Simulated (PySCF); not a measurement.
Exercise with solution: oscillator strength and radiative lifetime

B(F)2(OH)(HOMe) (CH5BF2O2), SMILES OC.B(F)(O)F (of its parts, which are bonded in the computed structure), neutral, multiplicity 1.

Geometry optimised at PBE-D3(BJ)/def2-SVP. The structure was generated by enumeration; whether it is a known compound was not checked. Other conformers were not sampled.

TDDFT-M06-2X/def2-SVPD run with PySCF 2.14.0 puts the first singlet state with f over 0.02 at 8.62 eV (vertical), with the transition dipole (-0.048, -0.211, -0.306) in atomic units.

**Question.** Find the oscillator strength, the wavelength and the radiative lifetime that this transition would have in vacuum if emission retraced absorption.

**Answer.** 
|μ|² = 0.1405 au, so |μ| = 0.95 D. ΔE = 8.62/27.211 = 0.3168 hartree. f = (2/3) ΔE |μ|² = 0.030 (the program prints 0.030).
λ = 1239.84/8.62 = 144 nm; ν = 69525 cm⁻¹.
Einstein's coefficient A = 0.6670 ν² f s⁻¹ (ν in cm⁻¹) = 9.6e7 s⁻¹, so τ = 1/A = 10 ns. This state is S2; the lower singlet has f = 0.006. The figure is the radiative limit of this one transition; relaxation, internal conversion, crossing to triplets and a medium change what is measured.
